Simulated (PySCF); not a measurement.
B(H)2(Me)(HOMe) (C2H9BO), SMILES CB.OC (of its parts, which are bonded in the computed structure), neutral, multiplicity 1. Atoms are numbered in the order given.

```xyz
13

B      0.9970    -0.4817     0.2754
H      1.0178    -1.4514    -0.4827
H      2.0906     0.0652     0.4228
C      0.1253    -0.6446     1.6161
H     -0.0057     0.2994     2.1938
H      0.6748    -1.3327     2.2952
H     -0.8806    -1.0982     1.4769
C     -1.0823     0.3550    -1.1972
O      0.2327     0.6737    -0.7022
H     -1.8012     0.1973    -0.3683
H     -0.9715    -0.5854    -1.7655
H     -1.4278     1.1649    -1.8688
H      0.1992     1.4975    -0.1763
```
Charge 0, spin multiplicity 1.

Coordinates come from a PBE-D3(BJ)/def2-SVP optimisation. The structure was generated by enumeration; whether it is a known compound was not checked.

Two levels are set side by side: PBE/pcSseg-1 (PySCF) and KT2/pcSseg-1 (PySCF). GIAO shifts against BF3 (¹¹B), H2O (¹⁷O), TMS (¹H), TMS (¹³C) at the same level; non-relativistic, no solvent, atoms listed together averaged. Differences are taken from unrounded values.

```json
[
 {"quantity": "δ(¹¹B) of B1 (ppm)", "PBE": "-2.4"},
 {"quantity": "δ(¹³C) of C4 (ppm)", "PBE": "7.1"},
 {"quantity": "δ(¹³C) of C8 (ppm)", "PBE": "61.9"},
 {"quantity": "δ(¹⁷O) of O9 (ppm)", "PBE": "55.4"},
 {"quantity": "δ(¹H) of H13 (ppm)", "PBE": "1.82"}
]
```

These are the PBE values. What does KT2 give? (An estimate is asked for; the answer gives what the named calculation found.)


```tsv
quantity	KT2	PBE minus KT2
δ(¹¹B) of B1 (ppm)	-0.6	-1.8
δ(¹³C) of C4 (ppm)	7.4	-0.3
δ(¹³C) of C8 (ppm)	60.9	1.0
δ(¹⁷O) of O9 (ppm)	50.7	4.6
δ(¹H) of H13 (ppm)	1.83	0.00
```

Rough cost on one machine, each run with all the roots and properties that it gave: KT2 against PBE within a factor of 2.
